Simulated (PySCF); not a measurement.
Choosing a molecule for a target property.

Each SMILES stands for a single optimised conformer of the isolated species, non-relativistic unless stated. Electronic properties by PySCF.

Dipoles, sizes and rotational constants follow the conformer. The torsions of the flexible species, by atom-mapped SMILES:
- `[CH:1]#[C:2][SiH2:3]/[CH:4]=[CH:5]/[Si@H:6]([Cl:7])[CH2:8][CH:9]=[CH2:10]`: C2–Si3–C4–C5 1°, C4–C5–Si6–Cl7 -7°, C5–Si6–C8–C9 178°, Si6–C8–C9–C10 104°
- `[CH2:1]=[C:2]([CH3:3])[C@:4]1([CH2:5][O:6][CH3:7])[CH2:8][SiH2:9]1`: C1–C2–C4–C5 117°, C2–C4–C5–O6 161°, C4–C5–O6–C7 178°
- `[CH3:1][CH:2]([CH3:3])[CH2:4][SiH2:5][SiH2:6][SiH2:7][F:8]`: C1–C2–C4–Si5 70°, C2–C4–Si5–Si6 179°, C4–Si5–Si6–Si7 53°, Si5–Si6–Si7–F8 -22°
- `[CH3:1][CH2:2][O:3][CH2:4]/[C:5]([CH3:6])=[C:7]1\[CH2:8][SiH2:9]1`: C1–C2–O3–C4 177°, C2–O3–C4–C5 -69°, O3–C4–C5–C6 -61°

(1) Wanted: HOMO energy between -7.7 eV and -6.6 eV (PBE0/pcSseg-1) and smallest rotational constant above 0.4 GHz (GFN2-xTB), at GFN2-xTB geometries. Which candidate meets both?
A. `C=C(C)[C@]1(COC)C[SiH2]1`
B. `CCOC/C(C)=C1\C[SiH2]1`
C. `C=CC[Si@H](/C=C/[SiH2]C#C)Cl`
D. `CC(C)C[SiH2][SiH2][SiH2]F`

Results:

(1) B. Computed values:
| species | HOMO energy | smallest rotational constant |
| --- | --- | --- |
| CC(C)C[SiH2][SiH2][SiH2]F | -8.16 eV | 0.451 GHz |
| C=CC[Si@H](/C=C/[SiH2]C#C)Cl | -7.23 eV | 0.286 GHz |
| CCOC/C(C)=C1\C[SiH2]1 | -6.90 eV | 0.618 GHz |
| C=C(C)[C@]1(COC)C[SiH2]1 | -6.26 eV | 0.826 GHz |

Run times: 4 timed runs behind this (PBE0/pcSseg-1 NMR shielding; inputs of 21 to 23 atoms) took 86 s to 4 min of wall time each, on one thread of Arm Neoverse N1 or Intel Xeon at 2.5 GHz. The hosts were shared, so the times are rough.
